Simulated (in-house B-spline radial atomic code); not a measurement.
**Rn7+: 1s1 2s2 2p6 3s2 3p6 3d10 4s2 4p6 4d10 4f14 5s2 5p6 5d10 6s2 (with a hole in an inner shell)**

All numbers are computed (Dirac-Hartree-Fock, average of configuration; Fermi nucleus of rms radius 5.6915 fm) with an all-electron radial atomic-structure program (B-spline basis), not measured.

Z_r = [3n² - l(l+1)]/(2<r>); Z_e = n√(-2ε); the last column is Slater's effective charge. Values are occupation-weighted means over j. An effective charge above Z reflects the relativistic contraction of the inner shells.

```
shell  electrons   ε (eV)  <r> (bohr)    Z_r    Z_e  Slater
   1s          1  -100690     0.01501  99.91  86.03   86.00
   2s          2   -18678     0.06192  96.90  74.10   82.70
   2p          6   -16163     0.05665  88.26  68.93   82.70
   3s          2  -4752.7      0.1605  84.09  56.07   75.75
   3p          6    -4011      0.1623  77.03  51.51   75.75
   3d         10  -3184.4      0.1485  70.73  45.90   65.85
   4s          2  -1254.8      0.3515  68.29  38.41   59.25
   4p          6  -1002.1      0.3726  61.73  34.33   59.25
   4d         10  -689.57        0.39  53.85  28.48   47.85
   4f         14  -358.45       0.396  45.45  20.53   36.45
   5s          2  -329.53      0.7587  49.43  24.61   29.35
   5p          6  -250.37      0.8457  43.16  21.45   29.35
   5d         10  -149.88        1.01  34.16  16.60   15.85
   6s          2  -105.65        1.63  33.14  16.72   11.35
```

The least bound orbital is 6s1/2 at -105.7 eV, and it is also the most diffuse (<r> = 1.63 bohr). The part-filled 1s shell lies below the filled 6s shell in orbital energy.

Spin-orbit splittings of the orbital energies (j = l + 1/2 above j = l - 1/2 when positive): 2p 2870 eV, 3p 658.6 eV, 3d 138.3 eV, 4p 168.8 eV, 4d 32.2 eV, 4f 7.824 eV, 5p 36.29 eV, 5d 5.319 eV.

For the 1s electron the small component carries 10.9 % of the norm, the zero-frequency Breit interaction raises the level by 148.9 eV, self-energy by 269.3 eV, and vacuum polarisation lowers it by 61.11 eV.

The calculation behind this took 2.1 s (wall time) on one thread (processor not recorded).
